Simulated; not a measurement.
Rn XXI, configuration [Kr] 4d10 4f14 5s2 5p4.

All-electron calculation, Dirac Kohn-Sham, BLYP, spin-unpolarised, spherical densities, finite nucleus; open shells fill j = l - 1/2 first; Fermi nuclear charge, rms radius 5.6915 fm. Program: a radial shooting solver on a logarithmic mesh with Libxc functionals.

Energy parts (eV):
| part | energy |
|---|---|
| total | -638583.59 |
| kinetic | 757202.30 |
| electron-nucleus | -1596626.15 |
| Hartree | 211946.82 |
| exchange-correlation | -11106.56 |

Orbitals (lengths in bohr, moments of r in powers of bohr):
| orbital | occ. | eigenvalue (eV) | <r> | small-component weight |
|---|---|---|---|---|
| 1s1/2 | 2 | -98832.29 | 0.01505 | 1.09e-01 |
| 2s1/2 | 2 | -18361.21 | 0.06252 | 2.54e-02 |
| 2p1/2 | 2 | -17695.18 | 0.05101 | 2.55e-02 |
| 2p3/2 | 4 | -14943.13 | 0.06044 | 2.21e-02 |
| 3s1/2 | 2 | -4843.136 | 0.1625 | 8.62e-03 |
| 3p1/2 | 2 | -4538.819 | 0.1531 | 8.57e-03 |
| 3p3/2 | 4 | -3915.418 | 0.1702 | 7.58e-03 |
| 3d3/2 | 4 | -3418.148 | 0.1473 | 7.47e-03 |
| 3d5/2 | 6 | -3287.418 | 0.1524 | 7.21e-03 |
| 4s1/2 | 2 | -1490.408 | 0.3552 | 3.06e-03 |
| 4p1/2 | 2 | -1355.562 | 0.3547 | 2.96e-03 |
| 4p3/2 | 4 | -1197.304 | 0.3891 | 2.58e-03 |
| 4d3/2 | 4 | -977.9756 | 0.3885 | 2.39e-03 |
| 4d5/2 | 6 | -948.2101 | 0.3990 | 2.29e-03 |
| 4f5/2 | 6 | -661.2940 | 0.3938 | 1.96e-03 |
| 4f7/2 | 8 | -653.9152 | 0.3989 | 1.92e-03 |
| 5s1/2 | 2 | -612.5066 | 0.7219 | 1.04e-03 |
| 5p1/2 | 2 | -559.4326 | 0.7459 | 9.77e-04 |
| 5p3/2 | 2 | -517.6052 | 0.8029 | 8.81e-04 |
| 5d3/2 | 0 | -434.4475 | 0.8619 | 7.65e-04 |
| 5d5/2 | 0 | -426.9593 | 0.8781 | 7.46e-04 |
| 6s1/2 | 0 | -338.2721 | 1.267 | 4.83e-04 |

The highest occupied level is 5p3/2 at -517.61 eV. The density falls to 0.001 e/bohr^3 at r = 1.71 bohr. The electron density at the nucleus is 3.762e+06 e/bohr^3. Summed over all electrons, <r^2> = 10.03 bohr^2, which gives a Langevin (diamagnetic) susceptibility term of -7.94 x 10^-6 cm^3/mol.

The calculation behind this took 0.14 s of wall time on one thread (processor not recorded).
